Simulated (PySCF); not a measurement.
C7H10O2Si.
Numbering: `[CH3:1][c:2]1[cH:3][c:4]([OH:5])[cH:6][c:7]([O:8][SiH3:9])[cH:10]1`

Structure used (GFN2-xTB), in Å, numbered top down from 1:
```xyz
20
C7H10O2Si angstrom
C     -2.9530   -0.9014   -0.7697
C     -1.6571   -0.3010   -0.3160
C     -1.6512    0.9404    0.3032
C     -0.4556    1.5109    0.7190
O     -0.4996    2.7295    1.3228
C      0.7448    0.8427    0.5154
C      0.7432   -0.3987   -0.1038
O      1.8797   -1.0905   -0.3267
Si     3.4543   -0.8018   -0.0566
C     -0.4574   -0.9668   -0.5160
H     -3.6785   -0.8992    0.0415
H     -2.8103   -1.9227   -1.1119
H     -3.3697   -0.3170   -1.5892
H     -2.5688    1.4808    0.4719
H      0.3931    3.0079    1.5598
H      1.6813    1.2789    0.8346
H      4.0145   -2.0338   -0.5848
H      3.8993    0.3961   -0.7751
H      3.7186   -0.6101    1.3727
H     -0.4328   -1.9335   -0.9943
```

NICS is the negative of the GIAO shielding at a point without a nucleus: at the ring centre (0) and 1 Å above and below it (1); zz is the component along the ring normal. Level: GIAO PBE0/pcSseg-1 (PySCF, non-relativistic, gas phase) on the GFN2-xTB geometry, one conformer.

Ring bond lengths (Å), with Mayer bond orders in brackets: C2–C3 1.387 (1.40), C3–C4 1.388 (1.41), C4–C6 1.389 (1.35), C6–C7 1.387 (1.41), C7–C10 1.391 (1.41), C10–C2 1.386 (1.40).

Problem. Give the NICS values of each ring in ppm.

Solution. 
```
              ring                                              type  NICS(0)  NICS(1), two faces  NICS(1)zz, two faces  rms pucker (Å)  centre to ring atoms, mean (Å)
C2–C3–C4–C6–C7–C10  6-membered carbocycle; formal bonds all aromatic    -10.0       -10.3 / -10.3         -23.5 / -23.6            0.00                            1.39
```

Problem. What do they say, and how far can they be read as aromaticity?

Solution. 
- C2–C3–C4–C6–C7–C10: mean NICS(1)zz -23.5 ppm, shielded. The ring is flat and has no four-coordinate atom; by the NICS criterion it is aromatic.

Problem. How equal are the bonds by HOMA? Use HOMA with the parameters of Krygowski (1993).

Solution. 
- C2–C3–C4–C6–C7–C10: HOMA 1.00 = 1 − EN − GEO, with mean bond length 1.388 Å, EN = α(Ropt − mean)² = 0.000 and GEO = α × variance = 0.000. The geometric and the magnetic index point the same way.

Problem. What field does 1 T along the ring normal induce along that normal at the second NICS(1) probe listed for ring C2–C3–C4–C6–C7–C10, 1 Å off the ring?

Solution. NICSzz × B0 = -23.6 ppm × 1 T = -24 μT, against the applied field.

Cost: the PBE0/pcSseg-1 NMR shielding run behind this (20 atoms in its input) needed 50 s on one thread of Arm Neoverse V1, with a peak memory of 1.1 GiB. The host was shared with other jobs.
